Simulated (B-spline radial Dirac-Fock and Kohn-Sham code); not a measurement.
The computed values come from a radial finite-basis atomic code: Dirac-Fock (average of configuration) total-energy differences with a finite nucleus, the Breit interaction including its frequency dependence, and self-energy and vacuum-polarisation corrections. Correlation and solid-state effects are left out.

Q: Identify the element and charge state from the binding energies below (tabulated ground configuration; the least bound level is included).

| level | binding energy (eV) |
| --- | --- |
| K | 2528.3 |
| L1 | 283.3 |
| L2 | 218.4 |
| L3 | 217.2 |
| M1 | 57.28 |
| M2,3 | 46.46 |

A: S³⁺: Z = 16 with 13 electrons, [Ne] 3s2 3p1. The hydrogen-like estimate √(E/Ry) = 13.6 for the K level lies 2.4 below Z; the outermost level, at 46.46 eV, points to the charge.

Q: An atom or ion in its tabulated ground configuration has these computed binding energies (the last is its least bound level). Which is it?

```
level  binding energy (eV)
   L1              25520.2
   M1               6809.3
   N5               1154.3
   O4                369.3
   P1                261.0
 O6,7                226.0
 P2,3                219.1
```

A: Bk¹³⁺: Z = 97 with 84 electrons, [Xe] 4f14 5d10 5f2 6s2 6p2.

Q: Identify the element and charge state from the binding energies below (tabulated ground configuration; the least bound level is included).

| level | binding energy (eV) |
| --- | --- |
| L2 | 28933.1 |
| L3 | 25029.1 |
| M1 | 12164.6 |

A: U⁸¹⁺: Z = 92 with 11 electrons, [Ne] 3s1.

Q: Identify the element and charge state from the binding energies below (tabulated ground configuration; the least bound level is included).

```tsv
level	binding energy (eV)
1s	18573.1
2s	3104.2
2p1/2	2877.0
2p3/2	2791.9
3s	921.8
3p1/2	834.6
3d	684.3
```

A: Zr¹⁷⁺: Z = 40 with 23 electrons, [Ar] 3d5. The hydrogen-like estimate √(E/Ry) = 36.9 for the K level lies 3.1 below Z; the outermost level, at 684.3 eV, points to the charge.

Q: Identify the element and charge state from the binding energies below (tabulated ground configuration; the least bound level is included).

| level | binding energy (eV) |
| --- | --- |
| K | 33786.6 |
| L1 | 6846.2 |
| L2 | 6531.1 |
| M1 | 2575.0 |
| M2,3 | 2411.0 |

A: Te³⁵⁺: Z = 52 with 17 electrons, [Ne] 3s2 3p5. The hydrogen-like estimate √(E/Ry) = 49.8 for the K level lies 2.2 below Z (screening lowers it, relativity raises it); the outermost level, at 2411.0 eV, points to the charge.
